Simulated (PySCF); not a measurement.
Isomers of CH5NSi2. Isolated molecules, 0 K electronic values unless said otherwise. One relaxed conformer stands for each flexible species; it need not be the lowest. Strings in code marks are SMILES.

The numbers are results of PySCF with PBE-D3(BJ)/def2-TZVP // B3LYP-D3(BJ)/def2-TZVP, not measurements. All candidates: neutral, multiplicity 1. Excitations are Tamm–Dancoff values on a coarser integration grid. The basis has no diffuse functions, so Rydberg states are missing or too high.

```
Item                   Value
-------------------  -------
S1 excitation (TDA)  3.48 eV
HOMO–LUMO gap        3.14 eV
T1 excitation (TDA)  2.73 eV
```

Task: Identify which member has these values.
A) `N[SiH]=C=[SiH2]`
B) `C1=N[SiH2][SiH2]1`
C) `C1N=[SiH][SiH2]1`
D) `N=C=[SiH][SiH3]`

Result: B, `C1=N[SiH2][SiH2]1`. The others give `N[SiH]=C=[SiH2]`: 2.84 eV, 2.76 eV, 2.56 eV; `N=C=[SiH][SiH3]`: 3.26 eV, 2.74 eV, 2.18 eV; `C1N=[SiH][SiH2]1`: 2.90 eV, 2.62 eV, 2.30 eV
